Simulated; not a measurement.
Results of a calculation; reference values are marked as such.
Task: The mean radii <r> (bohr) of the occupied orbitals of an atom or ion are listed with their occupations. Code: a radial shooting solver on a logarithmic mesh with Libxc functionals. Model: scalar-relativistic Kohn-Sham, PBE, spin-unpolarised, spherical densities, point nucleus.

| orbital | occ. | <r> |
|---|---|---|
| 1s | 2 | 0.01257 |
| 2s | 2 | 0.05275 |
| 2p | 6 | 0.05000 |
| 3s | 2 | 0.1363 |
| 3p | 6 | 0.1419 |
| 3d | 10 | 0.1295 |
| 4s | 2 | 0.2935 |
| 4p | 6 | 0.3188 |
| 4d | 10 | 0.3298 |
| 4f | 14 | 0.3214 |
| 5s | 2 | 0.6007 |
| 5p | 6 | 0.6797 |
| 5d | 10 | 0.7894 |
| 6s | 2 | 1.328 |
| 6p | 6 | 1.681 |
| 5f | 9 | 1.237 |
| 7s | 1 | 3.625 |

Name the element and its charge.

Result: Z = 97, berkelium, charge +1: Bk+ in [Rn] 5f9 7s1. The 1s radius gives Z: for a bare nucleus <r> = (2 gamma + 1)/(2Z) with gamma = sqrt(1 - (Z/c)^2), 0.01244 bohr for Z = 97, and screening makes it slightly larger (0.01257 here). The occupations add up to 96, and the charge is Z minus that.

Time and hardware: the calculation behind this took 0.15 s of wall time on one thread (processor not recorded).
